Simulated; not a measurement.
# Nudged elastic band run: F$_{4}$H$_{3}$NZr

Input file:

```yaml
crystal:
  periodic: [false, false, false]
  atoms:
    - { symbol: Zr, position_ang: [-0.525757, -0.286516, -0.036956] }
    - { symbol: "N", position_ang: [-0.247776, 0.342569, 2.329832] }
    - { symbol: H, position_ang: [-0.101357, -0.475844, 2.938935] }
    - { symbol: H, position_ang: [0.560284, 0.963936, 2.48278] }
    - { symbol: F, position_ang: [1.167903, -1.127102, 0.346318] }
    - { symbol: F, position_ang: [-0.52984, 1.636735, -0.186965] }
    - { symbol: F, position_ang: [-0.742321, -0.776409, -1.884359] }
    - { symbol: F, position_ang: [-2.09899, -1.104861, 0.722595] }
    - { symbol: H, position_ang: [-1.068948, 0.838893, 2.705621] }
basis:
  gaussian: { orbitals: def2-SVP }
hamiltonian:
  xc: pbe
  dispersion: d4
neb:
  order_check: false
  images: 7
  f_tol: 0.05
  max_iterations: 60
  final_atoms:
    - { symbol: Zr, position_ang: [-0.53098002, 0.22062888, -0.05392021] }
    - { symbol: "N", position_ang: [-0.23982401, -0.26080464, 2.35787566] }
    - { symbol: H, position_ang: [-0.19348618, -1.27174785, 2.54786317] }
    - { symbol: H, position_ang: [0.62569604, 0.15207036, 2.73292794] }
    - { symbol: F, position_ang: [1.14290051, 1.12287659, 0.27427163] }
    - { symbol: F, position_ang: [-0.76015991, 0.5966974, -1.92582128] }
    - { symbol: F, position_ang: [-0.49136592, -1.70820721, -0.09412581] }
    - { symbol: F, position_ang: [-2.12318222, 1.04719912, 0.65710939] }
    - { symbol: H, position_ang: [-1.01640028, 0.11268835, 2.92162051] }
  initial_path:
    images:
      - { positions_ang: [[-0.525757, -0.286516, -0.036956], [-0.247776, 0.342569, 2.329832], [-0.101357, -0.475844, 2.938935], [0.560284, 0.963936, 2.48278], [1.167903, -1.127102, 0.346318], [-0.52984, 1.636735, -0.186965], [-0.742321, -0.776409, -1.884359], [-2.09899, -1.104861, 0.722595], [-1.068948, 0.838893, 2.705621]] }
      - { positions_ang: [[-0.39762935, -0.23092273, -0.02844532], [-0.18176873, 0.26220032, 2.38624831], [-0.29403899, -0.3986791, 2.97978679], [0.64941443, 0.78411861, 2.62908354], [1.33620848, -0.90117401, 0.09006376], [-0.60553808, 1.62577887, -0.3173193], [-0.82402294, -0.98929291, -1.56285621], [-2.11479519, -0.79720168, 0.72566732], [-1.15463162, 0.65657363, 2.51557212]] }
      - { positions_ang: [[-0.2695017, -0.17532946, -0.01993465], [-0.11576146, 0.18183163, 2.44266461], [-0.48672098, -0.3215142, 3.02063858], [0.73854486, 0.60430122, 2.77538708], [1.50451396, -0.67524601, -0.16619048], [-0.68123617, 1.61482275, -0.44767361], [-0.90572489, -1.20217682, -1.24135342], [-2.13060039, -0.48954237, 0.72873965], [-1.24031524, 0.47425425, 2.32552324]] }
      - { positions_ang: [[-0.14137404, -0.11973619, -0.01142397], [-0.0497542, 0.10146295, 2.49908092], [-0.67940297, -0.2443493, 3.06149037], [0.82767529, 0.42448384, 2.92169061], [1.67281945, -0.44931802, -0.42244473], [-0.75693425, 1.60386662, -0.57802791], [-0.98742683, -1.41506073, -0.91985063], [-2.14640558, -0.18188305, 0.73181197], [-1.32599886, 0.29193488, 2.13547436]] }
      - { positions_ang: [[-0.01324639, -0.06414292, -0.0029133], [0.01625307, 0.02109426, 2.55549723], [-0.87208496, -0.1671844, 3.10234216], [0.91680572, 0.24466645, 3.06799415], [1.84112493, -0.22339002, -0.67869897], [-0.83263234, 1.5929105, -0.70838222], [-1.06912877, -1.62794464, -0.59834783], [-2.16221078, 0.12577627, 0.73488429], [-1.41168248, 0.10961551, 1.94542548]] }
      - { positions_ang: [[-0.1426798, 0.00705003, -0.01566502], [-0.0477662, -0.04938046, 2.50609184], [-0.70243526, -0.44332526, 2.96372241], [0.8440283, 0.22151742, 2.9842276], [1.66656882, 0.11317663, -0.44045632], [-0.81451423, 1.34385722, -1.01274198], [-0.92468806, -1.64801029, -0.47229233], [-2.15245364, 0.35613198, 0.71544057], [-1.31286193, 0.11038372, 2.18947424]] }
      - { positions_ang: [[-0.27211321, 0.07824298, -0.02841675], [-0.11178547, -0.11985519, 2.45668645], [-0.53278557, -0.71946612, 2.82510266], [0.77125088, 0.1983684, 2.90046104], [1.49201272, 0.44974328, -0.20221367], [-0.79639613, 1.09480395, -1.31710175], [-0.78024735, -1.66807593, -0.34623682], [-2.1426965, 0.58648769, 0.69599684], [-1.21404138, 0.11115193, 2.433523]] }
      - { positions_ang: [[-0.40154661, 0.14943593, -0.04116848], [-0.17580474, -0.19032991, 2.40728105], [-0.36313587, -0.99560698, 2.68648291], [0.69847346, 0.17521938, 2.81669449], [1.31745661, 0.78630993, 0.03602898], [-0.77827802, 0.84575068, -1.62146151], [-0.63580664, -1.68814157, -0.22018132], [-2.13293936, 0.81684341, 0.67655312], [-1.11522083, 0.11192014, 2.67757175]] }
      - { positions_ang: [[-0.53098002, 0.22062888, -0.05392021], [-0.23982401, -0.26080464, 2.35787566], [-0.19348618, -1.27174785, 2.54786317], [0.62569604, 0.15207036, 2.73292794], [1.14290051, 1.12287659, 0.27427163], [-0.76015991, 0.5966974, -1.92582128], [-0.49136592, -1.70820721, -0.09412581], [-2.12318222, 1.04719912, 0.65710939], [-1.01640028, 0.11268835, 2.92162051]] }
```

Launched with:

```bash
$ dft run input.yaml --threads 4 --pin off --max-ram 5120MiB --backend cpu --events-out ev --progress --plain --runs-dir out
```

Output, in part (warnings, iteration lines, the closing report on the highest movable image, with atoms numbered from 0):

```
NEB end point (image 0): max|allowed force component| = 2.784e-2 eV/Å (the criterion of neb.relax_end_points is 1.000e-2)
NEB end point (image 8): max|allowed force component| = 3.282e-3 eV/Å (the criterion of neb.relax_end_points is 1.000e-2)
NEB iter   1: max|band force component| = 1.506e1 eV/Å  barrier→ = 5.0992 eV  barrier← = 5.0905 eV  Δτ_max = 0.2000 Å  (259 SCF iters)
NEB iter   2: max|band force component| = 2.665e0 eV/Å  barrier→ = 2.9223 eV  barrier← = 2.9136 eV  Δτ_max = 0.2000 Å  (240 SCF iters)
NEB iter   3: max|band force component| = 2.306e0 eV/Å  barrier→ = 2.2040 eV  barrier← = 2.1953 eV  Δτ_max = 0.2000 Å  (232 SCF iters)
NEB iter   4: max|band force component| = 2.048e0 eV/Å  barrier→ = 1.7885 eV  barrier← = 1.7798 eV  Δτ_max = 0.1973 Å  (234 SCF iters)
NEB iter   5: max|band force component| = 1.169e0 eV/Å  barrier→ = 1.5704 eV  barrier← = 1.5617 eV  Δτ_max = 0.1972 Å  (225 SCF iters)
NEB iter   6: max|band force component| = 1.281e0 eV/Å  barrier→ = 1.4160 eV  barrier← = 1.4073 eV  Δτ_max = 0.0992 Å  (215 SCF iters)
NEB iter   7: max|band force component| = 1.518e0 eV/Å  barrier→ = 1.1883 eV  barrier← = 1.1796 eV  Δτ_max = 0.0503 Å  (207 SCF iters)
NEB iter   8: max|band force component| = 1.250e0 eV/Å  barrier→ = 1.0825 eV  barrier← = 1.0738 eV  Δτ_max = 0.0993 Å  (198 SCF iters)
NEB iter   9: max|band force component| = 1.548e0 eV/Å  barrier→ = 0.8936 eV  barrier← = 0.8849 eV  Δτ_max = 0.0503 Å  (203 SCF iters)
NEB iter  10: max|band force component| = 1.231e0 eV/Å  barrier→ = 0.7480 eV  barrier← = 0.7393 eV  Δτ_max = 0.0993 Å  (198 SCF iters)
NEB iter  11: max|band force component| = 1.038e0 eV/Å  barrier→ = 0.5988 eV  barrier← = 0.5901 eV  Δτ_max = 0.1957 Å  (195 SCF iters)
NEB iter  12: max|band force component| = 1.262e0 eV/Å  barrier→ = 0.4123 eV  barrier← = 0.4036 eV  Δτ_max = 0.1015 Å  (219 SCF iters)
NEB iter  13: max|band force component| = 3.714e-1 eV/Å  barrier→ = 0.3256 eV  barrier← = 0.3169 eV  CI = image 4  Δτ_max = 0.1953 Å  (197 SCF iters)
NEB iter  14: max|band force component| = 1.161e0 eV/Å  barrier→ = 0.3277 eV  barrier← = 0.3190 eV  CI = image 4  Δτ_max = 0.0993 Å  (204 SCF iters)
NEB iter  15: max|band force component| = 2.053e-1 eV/Å  barrier→ = 0.2681 eV  barrier← = 0.2594 eV  CI = image 4  Δτ_max = 0.1857 Å  (196 SCF iters)
NEB iter  16: max|band force component| = 1.320e-1 eV/Å  barrier→ = 0.2545 eV  barrier← = 0.2458 eV  CI = image 4  Δτ_max = 0.0564 Å  (197 SCF iters)
NEB iter  17: max|band force component| = 1.303e-1 eV/Å  barrier→ = 0.2521 eV  barrier← = 0.2434 eV  CI = image 4  Δτ_max = 0.0284 Å  (194 SCF iters)
NEB iter  18: max|band force component| = 9.666e-2 eV/Å  barrier→ = 0.2512 eV  barrier← = 0.2425 eV  CI = image 4  Δτ_max = 0.0284 Å  (197 SCF iters)
NEB iter  19: max|band force component| = 3.956e-2 eV/Å  barrier→ = 0.2508 eV  barrier← = 0.2421 eV  CI = image 4  Δτ_max = 0.0000 Å  (402 SCF iters)
Total energy: -13675.81551131 eV, -502.5769502400 hartree
Atom 0 at    -0.524524    -0.039442    -0.039077 Å, force     0.011515     0.009941    -0.005532 eV/Å
Atom 1 at    -0.246208     0.065029     2.355029 Å, force    -0.003984    -0.039134     0.018118 eV/Å
Atom 2 at    -0.202781    -0.879808     2.766567 Å, force    -0.003753     0.003914    -0.016719 eV/Å
Atom 3 at     0.632872     0.525979     2.629712 Å, force    -0.011275     0.016329    -0.004599 eV/Å
Atom 4 at     1.390755    -0.208947     0.311359 Å, force     0.008554    -0.000386    -0.004702 eV/Å
Atom 5 at    -0.473266     1.494160    -1.187778 Å, force    -0.000220    -0.004970     0.002605 eV/Å
Atom 6 at    -0.815760    -1.703200    -0.944409 Å, force    -0.000695    -0.006978    -0.004182 eV/Å
Atom 7 at    -2.309292     0.217669     0.716659 Å, force    -0.006261     0.001334     0.009876 eV/Å
Atom 8 at    -1.038598     0.539960     2.809739 Å, force     0.006119     0.019952     0.005134 eV/Å
Dipole moment:     0.142039     0.038020     1.215221 e Å
```

It converged. A vibrational analysis at the climbing image gives one clearly imaginary mode, 58i cm⁻¹: a first-order saddle point.

Final band:

| image | path coordinate (Å) | energy (kcal/mol) |
| --- | --- | --- |
| 0 | 0.00 | 0.0 |
| 1 | 0.62 | 1.1 |
| 2 | 1.24 | 3.4 |
| 3 | 1.87 | 5.2 |
| 4 | 2.49 | 5.8 |
| 5 | 3.19 | 4.9 |
| 6 | 3.89 | 2.6 |
| 7 | 4.60 | 0.5 |
| 8 | 5.29 | 0.2 |

The run took 3.1 min on 4 threads of Arm Neoverse V1 (shared host), peak memory 0.18 GiB.
